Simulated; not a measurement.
# Molecular dynamics of AsBF₂H₄

input.yaml

```yaml
crystal:
  periodic: [false, false, false]
  atoms:
    - { symbol: B, position_ang: [-0.757815, -0.427124, -0.395581] }
    - { symbol: H, position_ang: [0.23731, -1.146357, -0.991491] }
    - { symbol: F, position_ang: [-1.450617, -1.268867, 0.399344] }
    - { symbol: F, position_ang: [-1.396844, 0.264527, -1.361831] }
    - { symbol: H, position_ang: [0.549417, -0.388406, -0.32177] }
    - { symbol: As, position_ang: [0.24814, 1.097171, 0.96251] }
    - { symbol: H, position_ang: [1.258221, 0.207162, 1.690283] }
    - { symbol: H, position_ang: [1.312189, 1.661794, 0.018538] }
basis:
  gaussian: { orbitals: def2-SVP }
hamiltonian:
  xc: b3lyp
md:
  timestep: 0.5
  n_steps: 200
  ensemble: nve
  temperature: 100.0
  initial_velocities: maxwell_boltzmann
  seed: 11643
```

Run as:

```bash
$ dft run input.yaml --threads 2 --pin off --max-ram 3072MiB --backend cpu --events-out ev --progress --plain --runs-dir out
```

It starts at the highest image of a converged band, a first-order saddle point between two minima.

Output, in part (one step line in 3, the closing report, with atoms numbered from 0):

```
md step     0: t =     0.00 fs  T =   100.0 K  F+E_penalty+E_count = -67006.62037905 eV  E_kin = 0.077556 eV  conserved = -67006.54282305 eV  (24 SCF iters)
md step     3: t =     1.50 fs  T =    92.6 K  F+E_penalty+E_count = -67006.61464263 eV  E_kin = 0.071853 eV  conserved = -67006.54278992 eV  (30 SCF iters)
md step     6: t =     3.00 fs  T =    75.6 K  F+E_penalty+E_count = -67006.60137848 eV  E_kin = 0.058647 eV  conserved = -67006.54273139 eV  (23 SCF iters)
md step     9: t =     4.50 fs  T =    58.8 K  F+E_penalty+E_count = -67006.58828591 eV  E_kin = 0.045591 eV  conserved = -67006.54269534 eV  (23 SCF iters)
md step    12: t =     6.00 fs  T =    48.6 K  F+E_penalty+E_count = -67006.58039220 eV  E_kin = 0.037700 eV  conserved = -67006.54269188 eV  (22 SCF iters)
md step    15: t =     7.50 fs  T =    46.2 K  F+E_penalty+E_count = -67006.57854819 eV  E_kin = 0.035855 eV  conserved = -67006.54269307 eV  (23 SCF iters)
md step    18: t =     9.00 fs  T =    51.8 K  F+E_penalty+E_count = -67006.58285930 eV  E_kin = 0.040180 eV  conserved = -67006.54267880 eV  (24 SCF iters)
md step    21: t =    10.50 fs  T =    67.8 K  F+E_penalty+E_count = -67006.59522261 eV  E_kin = 0.052561 eV  conserved = -67006.54266207 eV  (24 SCF iters)
md step    24: t =    12.00 fs  T =    96.9 K  F+E_penalty+E_count = -67006.61784124 eV  E_kin = 0.075177 eV  conserved = -67006.54266469 eV  (30 SCF iters)
md step    27: t =    13.50 fs  T =   139.2 K  F+E_penalty+E_count = -67006.65063907 eV  E_kin = 0.107954 eV  conserved = -67006.54268525 eV  (30 SCF iters)
md step    30: t =    15.00 fs  T =   192.6 K  F+E_penalty+E_count = -67006.69205424 eV  E_kin = 0.149367 eV  conserved = -67006.54268771 eV  (30 SCF iters)
md step    33: t =    16.50 fs  T =   260.2 K  F+E_penalty+E_count = -67006.74440791 eV  E_kin = 0.201784 eV  conserved = -67006.54262399 eV  (29 SCF iters)
md step    36: t =    18.00 fs  T =   357.1 K  F+E_penalty+E_count = -67006.81946104 eV  E_kin = 0.276926 eV  conserved = -67006.54253459 eV  (29 SCF iters)
md step    39: t =    19.50 fs  T =   499.6 K  F+E_penalty+E_count = -67006.93009739 eV  E_kin = 0.387502 eV  conserved = -67006.54259553 eV  (30 SCF iters)
md step    42: t =    21.00 fs  T =   679.7 K  F+E_penalty+E_count = -67007.06987306 eV  E_kin = 0.527151 eV  conserved = -67006.54272185 eV  (29 SCF iters)
md step    45: t =    22.50 fs  T =   877.0 K  F+E_penalty+E_count = -67007.22298082 eV  E_kin = 0.680196 eV  conserved = -67006.54278521 eV  (29 SCF iters)
md step    48: t =    24.00 fs  T =  1077.5 K  F+E_penalty+E_count = -67007.37860185 eV  E_kin = 0.835646 eV  conserved = -67006.54295559 eV  (29 SCF iters)
md step    51: t =    25.50 fs  T =  1256.3 K  F+E_penalty+E_count = -67007.51735558 eV  E_kin = 0.974333 eV  conserved = -67006.54302254 eV  (29 SCF iters)
md step    54: t =    27.00 fs  T =  1405.1 K  F+E_penalty+E_count = -67007.63274186 eV  E_kin = 1.089754 eV  conserved = -67006.54298798 eV  (29 SCF iters)
md step    57: t =    28.50 fs  T =  1524.8 K  F+E_penalty+E_count = -67007.72567223 eV  E_kin = 1.182549 eV  conserved = -67006.54312296 eV  (29 SCF iters)
md step    60: t =    30.00 fs  T =  1600.1 K  F+E_penalty+E_count = -67007.78396968 eV  E_kin = 1.240982 eV  conserved = -67006.54298757 eV  (29 SCF iters)
md step    63: t =    31.50 fs  T =  1647.3 K  F+E_penalty+E_count = -67007.82055202 eV  E_kin = 1.277571 eV  conserved = -67006.54298080 eV  (29 SCF iters)
md step    66: t =    33.00 fs  T =  1671.0 K  F+E_penalty+E_count = -67007.83893893 eV  E_kin = 1.295989 eV  conserved = -67006.54294958 eV  (29 SCF iters)
md step    69: t =    34.50 fs  T =  1678.8 K  F+E_penalty+E_count = -67007.84485655 eV  E_kin = 1.302031 eV  conserved = -67006.54282572 eV  (29 SCF iters)
md step    72: t =    36.00 fs  T =  1684.6 K  F+E_penalty+E_count = -67007.84947828 eV  E_kin = 1.306509 eV  conserved = -67006.54296964 eV  (29 SCF iters)
md step    75: t =    37.50 fs  T =  1672.9 K  F+E_penalty+E_count = -67007.84034877 eV  E_kin = 1.297452 eV  conserved = -67006.54289684 eV  (30 SCF iters)
md step    78: t =    39.00 fs  T =  1649.0 K  F+E_penalty+E_count = -67007.82187180 eV  E_kin = 1.278916 eV  conserved = -67006.54295588 eV  (31 SCF iters)
md step    81: t =    40.50 fs  T =  1604.0 K  F+E_penalty+E_count = -67007.78701922 eV  E_kin = 1.244034 eV  conserved = -67006.54298482 eV  (29 SCF iters)
md step    84: t =    42.00 fs  T =  1534.1 K  F+E_penalty+E_count = -67007.73260279 eV  E_kin = 1.189771 eV  conserved = -67006.54283205 eV  (29 SCF iters)
md step    87: t =    43.50 fs  T =  1455.9 K  F+E_penalty+E_count = -67007.67201503 eV  E_kin = 1.129111 eV  conserved = -67006.54290428 eV  (29 SCF iters)
md step    90: t =    45.00 fs  T =  1366.5 K  F+E_penalty+E_count = -67007.60256461 eV  E_kin = 1.059813 eV  conserved = -67006.54275115 eV  (27 SCF iters)
md step    93: t =    46.50 fs  T =  1286.7 K  F+E_penalty+E_count = -67007.54061983 eV  E_kin = 0.997889 eV  conserved = -67006.54273059 eV  (25 SCF iters)
md step    96: t =    48.00 fs  T =  1221.4 K  F+E_penalty+E_count = -67007.49001343 eV  E_kin = 0.947248 eV  conserved = -67006.54276561 eV  (30 SCF iters)
md step    99: t =    49.50 fs  T =  1168.0 K  F+E_penalty+E_count = -67007.44846365 eV  E_kin = 0.905817 eV  conserved = -67006.54264616 eV  (30 SCF iters)
md step   102: t =    51.00 fs  T =  1137.9 K  F+E_penalty+E_count = -67007.42527497 eV  E_kin = 0.882493 eV  conserved = -67006.54278247 eV  (30 SCF iters)
md step   105: t =    52.50 fs  T =  1117.6 K  F+E_penalty+E_count = -67007.40945933 eV  E_kin = 0.866757 eV  conserved = -67006.54270242 eV  (23 SCF iters)
md step   108: t =    54.00 fs  T =  1116.1 K  F+E_penalty+E_count = -67007.40831002 eV  E_kin = 0.865612 eV  conserved = -67006.54269788 eV  (24 SCF iters)
md step   111: t =    55.50 fs  T =  1134.2 K  F+E_penalty+E_count = -67007.42240940 eV  E_kin = 0.879648 eV  conserved = -67006.54276107 eV  (23 SCF iters)
md step   114: t =    57.00 fs  T =  1164.7 K  F+E_penalty+E_count = -67007.44593773 eV  E_kin = 0.903294 eV  conserved = -67006.54264333 eV  (24 SCF iters)
md step   117: t =    58.50 fs  T =  1217.9 K  F+E_penalty+E_count = -67007.48736503 eV  E_kin = 0.944574 eV  conserved = -67006.54279104 eV  (27 SCF iters)
md step   120: t =    60.00 fs  T =  1277.9 K  F+E_penalty+E_count = -67007.53381946 eV  E_kin = 0.991067 eV  conserved = -67006.54275201 eV  (30 SCF iters)
md step   123: t =    61.50 fs  T =  1347.5 K  F+E_penalty+E_count = -67007.58781398 eV  E_kin = 1.045059 eV  conserved = -67006.54275532 eV  (31 SCF iters)
md step   126: t =    63.00 fs  T =  1425.3 K  F+E_penalty+E_count = -67007.64827725 eV  E_kin = 1.105434 eV  conserved = -67006.54284339 eV  (30 SCF iters)
md step   129: t =    64.50 fs  T =  1500.5 K  F+E_penalty+E_count = -67007.70648504 eV  E_kin = 1.163759 eV  conserved = -67006.54272596 eV  (30 SCF iters)
md step   132: t =    66.00 fs  T =  1583.0 K  F+E_penalty+E_count = -67007.77055091 eV  E_kin = 1.227684 eV  conserved = -67006.54286712 eV  (29 SCF iters)
md step   135: t =    67.50 fs  T =  1657.0 K  F+E_penalty+E_count = -67007.82797988 eV  E_kin = 1.285135 eV  conserved = -67006.54284455 eV  (29 SCF iters)
md step   138: t =    69.00 fs  T =  1723.6 K  F+E_penalty+E_count = -67007.87959981 eV  E_kin = 1.336762 eV  conserved = -67006.54283734 eV  (29 SCF iters)
md step   141: t =    70.50 fs  T =  1781.7 K  F+E_penalty+E_count = -67007.92476043 eV  E_kin = 1.381808 eV  conserved = -67006.54295198 eV  (29 SCF iters)
md step   144: t =    72.00 fs  T =  1816.3 K  F+E_penalty+E_count = -67007.95148539 eV  E_kin = 1.408635 eV  conserved = -67006.54284997 eV  (30 SCF iters)
md step   147: t =    73.50 fs  T =  1834.5 K  F+E_penalty+E_count = -67007.96577371 eV  E_kin = 1.422790 eV  conserved = -67006.54298364 eV  (30 SCF iters)
md step   150: t =    75.00 fs  T =  1821.4 K  F+E_penalty+E_count = -67007.95558477 eV  E_kin = 1.412622 eV  conserved = -67006.54296286 eV  (29 SCF iters)
md step   153: t =    76.50 fs  T =  1779.3 K  F+E_penalty+E_count = -67007.92283943 eV  E_kin = 1.379945 eV  conserved = -67006.54289478 eV  (30 SCF iters)
md step   156: t =    78.00 fs  T =  1717.8 K  F+E_penalty+E_count = -67007.87518511 eV  E_kin = 1.332238 eV  conserved = -67006.54294674 eV  (29 SCF iters)
md step   159: t =    79.50 fs  T =  1634.4 K  F+E_penalty+E_count = -67007.81032920 eV  E_kin = 1.267557 eV  conserved = -67006.54277205 eV  (29 SCF iters)
md step   162: t =    81.00 fs  T =  1550.0 K  F+E_penalty+E_count = -67007.74495819 eV  E_kin = 1.202117 eV  conserved = -67006.54284076 eV  (29 SCF iters)
md step   165: t =    82.50 fs  T =  1460.7 K  F+E_penalty+E_count = -67007.67568225 eV  E_kin = 1.132863 eV  conserved = -67006.54281943 eV  (30 SCF iters)
md step   168: t =    84.00 fs  T =  1370.5 K  F+E_penalty+E_count = -67007.60567490 eV  E_kin = 1.062931 eV  conserved = -67006.54274413 eV  (30 SCF iters)
md step   171: t =    85.50 fs  T =  1289.4 K  F+E_penalty+E_count = -67007.54282543 eV  E_kin = 1.000004 eV  conserved = -67006.54282154 eV  (30 SCF iters)
md step   174: t =    87.00 fs  T =  1210.4 K  F+E_penalty+E_count = -67007.48143966 eV  E_kin = 0.938777 eV  conserved = -67006.54266315 eV  (30 SCF iters)
md step   177: t =    88.50 fs  T =  1151.8 K  F+E_penalty+E_count = -67007.43601238 eV  E_kin = 0.893303 eV  conserved = -67006.54270960 eV  (24 SCF iters)
md step   180: t =    90.00 fs  T =  1111.4 K  F+E_penalty+E_count = -67007.40466619 eV  E_kin = 0.861964 eV  conserved = -67006.54270266 eV  (23 SCF iters)
md step   183: t =    91.50 fs  T =  1091.7 K  F+E_penalty+E_count = -67007.38929366 eV  E_kin = 0.846670 eV  conserved = -67006.54262361 eV  (23 SCF iters)
md step   186: t =    93.00 fs  T =  1102.1 K  F+E_penalty+E_count = -67007.39751213 eV  E_kin = 0.854777 eV  conserved = -67006.54273497 eV  (24 SCF iters)
md step   189: t =    94.50 fs  T =  1129.9 K  F+E_penalty+E_count = -67007.41892905 eV  E_kin = 0.876289 eV  conserved = -67006.54264043 eV  (23 SCF iters)
md step   192: t =    96.00 fs  T =  1182.3 K  F+E_penalty+E_count = -67007.45967820 eV  E_kin = 0.916941 eV  conserved = -67006.54273687 eV  (30 SCF iters)
md step   195: t =    97.50 fs  T =  1247.0 K  F+E_penalty+E_count = -67007.50993153 eV  E_kin = 0.967129 eV  conserved = -67006.54280289 eV  (30 SCF iters)
md step   198: t =    99.00 fs  T =  1314.8 K  F+E_penalty+E_count = -67007.56245557 eV  E_kin = 1.019722 eV  conserved = -67006.54273372 eV  (30 SCF iters)
md step   200: t =   100.00 fs  T =  1366.3 K  F+E_penalty+E_count = -67007.60245938 eV  E_kin = 1.059652 eV  conserved = -67006.54280751 eV  (25 SCF iters)
Total energy: -67007.60276493 eV, -2462.4839822266 hartree
Atom 0 at    -0.839609    -0.184415    -0.136392 Å, force    -0.827306     0.377607     0.876313 eV/Å
Atom 1 at     3.208343    -5.065441    -4.621119 Å, force     0.012554    -0.242947    -0.197081 eV/Å
Atom 2 at    -1.523025    -1.199138     0.367329 Å, force     0.729991    -0.543915     0.553247 eV/Å
Atom 3 at    -1.414634     0.275431    -1.213548 Å, force     0.310510     0.559174    -1.345047 eV/Å
Atom 4 at     3.239079    -5.662903    -5.105653 Å, force    -0.012492     0.242865     0.197014 eV/Å
Atom 5 at     0.210048     1.161927     1.003240 Å, force    -0.440652     0.122810     0.500560 eV/Å
Atom 6 at     1.035043     0.342304     1.993883 Å, force     0.107138    -0.070125    -0.453074 eV/Å
Atom 7 at     1.283116     1.784530     0.130149 Å, force     0.120258    -0.445470    -0.131932 eV/Å
Dipole moment:     0.328039     0.039944     0.041138 e Å
```

The run went to its last step. The conserved energy stayed within 0.037 meV per atom of its start (net change 0.0019 meV per atom), so the integration is sound. The system heated up, since it started high on the potential surface and ran downhill. A run of 0.1 ps of so small a system gives no equilibrium averages. The orbitals stay closed-shell, which can raise the energy where a bond breaks towards radicals; this wasn't checked here.

The step under study would form B1–As6, H2–H5 and break B1–H2, H5–As6. These pairs go: B1–As6 2.28 → 2.05 Å, H2–H5 1.06 → 0.77 Å, B1–H2 1.36 → 7.77 Å, H5–As6 1.99 → 9.65 Å. In the last frame they stand as after the step (other bonds may differ from the relaxed reactants and products). Also parted: B1–H5 1.31 → 8.45 Å. It ends as AsBF2H2 + H2. Pairs count as bonded within 1.25 times the sum of covalent radii (0.12 Å more for H–H).

Last frame:

```xyz
8
Properties=species:S:1:pos:R:3
B -0.840 -0.184 -0.136
H 3.208 -5.065 -4.621
F -1.523 -1.199 0.367
F -1.415 0.275 -1.214
H 3.239 -5.663 -5.106
As 0.210 1.162 1.003
H 1.035 0.342 1.994
H 1.283 1.784 0.130
```

The run took 6.8 min on 2 threads of Arm Neoverse V1, with other jobs on the host, peak memory 0.2 GiB.
